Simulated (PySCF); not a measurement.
**Finite-field polarisability of Sr²⁺ (strontium, charge +2)**

[Kr], closed-shell 1S. Calculation: PySCF 2.14, in def2-TZVPPD with the def2 core potential (28 electrons) (6s4p3d1f, 40 functions); a scalar-relativistic core potential. Frozen: nothing. Energy changes in a uniform field (μhartree):

```csv
axis,F (au),HF,MP2,CCSD,CCSD(T)
x,0.006,-101.650,-101.133,-101.202,-101.139
x,0.012,-406.630,-404.564,-404.838,-404.588
```

(1) Derive α along x at CCSD(T) from the two fields.

(2) And the mean polarisability at each level?

Results:

(1) With ΔE = −αF²/2 − γF⁴/24, α = −(16 ΔE(F) − ΔE(2F))/(6F²) = 5.619 bohr³.

(2) HF 5.647, MP2 5.618, CCSD 5.622, CCSD(T) 5.619 bohr³.
